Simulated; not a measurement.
Task: These are the eigenvalues of the occupied orbitals of an atom or ion with whole-number occupations (eV). Method: scalar-relativistic Kohn-Sham, exchange-only PBE, spin-unpolarised, spherical densities, finite nucleus; Fermi nuclear charge, rms radius of each element as measured or else 0.836 A^(1/3) + 0.57 fm; computed with a radial shooting solver on a logarithmic mesh with Libxc functionals.

1s: -187485.5
2s: -37991.19
2p: -28736.47
3s: -10151.17
3p: -7678.751
3d: -6146.608
4s: -2879.145
4p: -2078.873
4d: -1495.812
4f: -950.2388
5s: -736.0255
5p: -470.5994
5d: -259.5205
6s: -129.1188
5f: -66.3285
6p: -59.2613
7s: -10.0652
6d: -8.8601
7p: -1.6691

Which element is it, and in what charge state? The configuration may be excited.

Result: Z = 111, roentgenium, charge 0: Rg in [Rn] 5f14 6d9 7s1 7p1. The list shows which subshells hold electrons but not how many an open one holds; the 1s level, -6890 hartree, gives Z - s = 117.4 by -(Z - s)^2/2, which with screening and relativity narrows Z to a few neighbours, and the depths of the outer levels then fix element, charge and occupations together.

Cost: the run behind this took 0.21 s on one thread (processor not recorded).
